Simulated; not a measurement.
Consider the ligand exchange at the Si–C bond: `F[SiH]([SiH3])[CH2][AlH2]` + `OC=S` → `F[SiH]([SiH3])OC=S` + `[CH3][AlH2]`.

Program: an electronic-structure code. Geometries: PBE0-D4/def2-TZVP. ΔE: electronic, gas phase. CCSD(T)/CBS is the MP2 limit (def2-TZVPP, def2-QZVPP) plus CCSD(T) − MP2 in def2-TZVPP, frozen cores. This one scheme is used for every species. Functionals use def2-TZVPP. B3LYP here is the variant with VWN-RPA as its local correlation; programs differ in this. One conformer a species, not always the lowest.

Task: Is it downhill or uphill in electronic energy at CCSD(T)/CBS, and by how much? (An estimate is asked.)

Result: the program gave: Downhill: ΔE = -66.0 kJ/mol.

Task: What do these levels give: r2SCAN-D4, ωB97X-V, PBE, r2SCAN, B3LYP, SCS-MP2/def2-TZVPP, CCSD/def2-TZVPP, CCSD(T)/def2-TZVPP, HF/def2-QZVPP, MP2/def2-QZVPP, SCS-MP2/def2-QZVPP, HF/CBS(def2)? (Best estimate.)

Result: the program gave: r2SCAN-D4 -58.0, ωB97X-V -65.2, PBE -50.5, r2SCAN -58.5, B3LYP -78.1, SCS-MP2/def2-TZVPP -75.6, CCSD/def2-TZVPP -72.4, CCSD(T)/def2-TZVPP -67.8, HF/def2-QZVPP -101.2, MP2/def2-QZVPP -67.9, SCS-MP2/def2-QZVPP -75.2, HF/CBS(def2) -101.4 kJ/mol.

Largest T1 diagnostic among the species: 0.018.

The D4 term adds +5.8 kJ/mol with B3LYP and +2.8 kJ/mol with PBE0; it sums over pairs of atoms, weighted by their polarisabilities, and B3LYP, whose exchange is more repulsive, gets the larger term. In def2-TZVPP, CCSD(T) changes the Hartree–Fock value by +32.2 kJ/mol (the triples alone add +4.6 kJ/mol) and MP2 changes it by +31.5 kJ/mol. From PBE to PBE0 (25 % exact exchange), in def2-TZVPP and without D4, ΔE moves by −3.4 kJ/mol.

Wall times of runs on species here (5 to 13 atoms): PBE0-D4/def2-TZVPP single point (4 runs), 1.2 to 6 s each on 2 to 4 threads; wB97X-V/def2-TZVPP single point (4 runs), 3.4 to 14 s each on 2 to 4 threads; MP2/def2-QZVPP single point (2 runs), 40 s each on 4 threads; CCSD(T)/def2-QZVPP single point (2 runs), 38 s to 6.2 min each on 2 threads. They ran on Arm Neoverse V1 or Intel Xeon Platinum 8259CL (where recorded). Some hosts were shared, and the program was a development build.
